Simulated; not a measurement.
Values are calculated unless marked as measured or tabulated.
All-electron atom: Ac I in [Rn] 7s2 7p1 (not the ground configuration).

Level of theory: Dirac Kohn-Sham, BP86, spin-unpolarised, spherical densities, point nucleus; open shells fill j = l - 1/2 first (a radial shooting solver on a logarithmic mesh with Libxc functionals).

Energy parts (hartree):
| part | energy |
|---|---|
| total | -25788.7302 |
| kinetic | 31107.0731 |
| electron-nucleus | -66124.4912 |
| Hartree | 9681.8687 |
| exchange-correlation | -453.1808 |

Orbitals (lengths in bohr, moments of r in powers of bohr; <r^-3> diverges for s and p1/2; r(90%) holds 90 % of the orbital's charge):
orbital  occ.  eigenvalue (hartree)       <r^4>  <r^-3>  r(90%)
1s1/2       2             -3928.667   2.327e-07       -  0.0264
2s1/2       2             -724.5058  0.00003213       -  0.0938
2p1/2       2             -697.7290  0.00001857       -  0.0815
2p3/2       4             -578.2016  0.00003334   31340  0.0945
3s1/2       2             -180.6811    0.001147       -   0.228
3p1/2       2             -168.5522   0.0009795       -   0.220
3p3/2       4             -141.2592    0.001502    7661   0.244
3d3/2       4             -121.8722   0.0009601    1358   0.219
3d5/2       6             -116.2457    0.001087    1065   0.226
4s1/2       2             -44.93969     0.02377       -   0.484
4p1/2       2             -39.53848     0.02447       -   0.488
4p3/2       4             -32.54761     0.03630    1980   0.538
4d3/2       4             -23.89297     0.03909   326.2   0.551
4d5/2       6             -22.59796     0.04369   249.2   0.566
4f5/2       6             -11.26049     0.05058   59.82   0.587
4f7/2       8             -10.93434     0.05346   56.21   0.595
5s1/2       2              -9.69036      0.4593       -    1.01
5p1/2       2              -7.66005      0.5669       -    1.07
5p3/2       4              -6.09146      0.8524   442.1    1.18
5d3/2       4              -3.13973       1.579   58.18    1.38
5d5/2       6              -2.91293       1.790   43.82    1.43
6s1/2       2              -1.55915       11.70       -    2.27
6p1/2       2              -0.99463       19.69       -    2.59
6p3/2       4              -0.74410       32.45   68.43    2.93
7s1/2       2              -0.18245       571.0       -    6.04
7p1/2       1              -0.08510        1542       -    7.73
7p3/2       0              -0.06230        2539   6.251    8.73

The highest occupied level is 7p1/2 at -2.316 eV. Summed over all electrons, <r^2> = 123.8 bohr^2, which gives a Langevin (diamagnetic) susceptibility term of -98.1 x 10^-6 cm^3/mol.

The run behind this took 0.22 s of wall time on one thread (processor not recorded).
